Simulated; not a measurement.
All-electron atom: Po57+ in [Ar] 3d9 (the NIST ground configuration).

Calculated with a radial shooting solver on a logarithmic mesh with Libxc functionals: scalar-relativistic Kohn-Sham, exchange-only LDA, spin-polarised, spherical densities, point nucleus; open shells are filled with parallel spins first (spin-orbit coupling, left out, can overturn this in heavy ions).

Energy parts (eV):
part                   energy
total              -528512.82
kinetic             610658.73
electron-nucleus  -1215230.26
Hartree              83003.28
exchange             -6944.56

Orbitals (lengths in bohr, moments of r in powers of bohr; <r^-3> diverges for s and p1/2):
orbital  occ.  eigenvalue (eV)       <r^4>  <1/r>  <r^-3>
1s up       1        -96713.31   3.132e-07  105.3       -
1s down     1        -96713.14   3.132e-07  105.3       -
2s up       1        -20245.49  0.00004416  24.81       -
2s down     1        -20240.52  0.00004414  24.82       -
2p up       3        -17782.57  0.00003707  21.60   32770
2p down     3        -17778.36  0.00003704  21.60   32790
3s up       1        -7283.032    0.001423  9.436       -
3s down     1        -7277.358    0.001425  9.432       -
3p up       3        -6574.218    0.001548  8.519    8184
3p down     3        -6568.634    0.001551  8.515    8175
3d up       5        -5918.589    0.001119  7.982   988.3
3d down     4        -5911.812    0.001122  7.979   987.6

The highest occupied level is 3d down at -5911.8 eV. Spin moment in Bohr magnetons: 1.

Cost: the calculation behind this needed 0.15 s of wall time on one thread (processor not recorded).
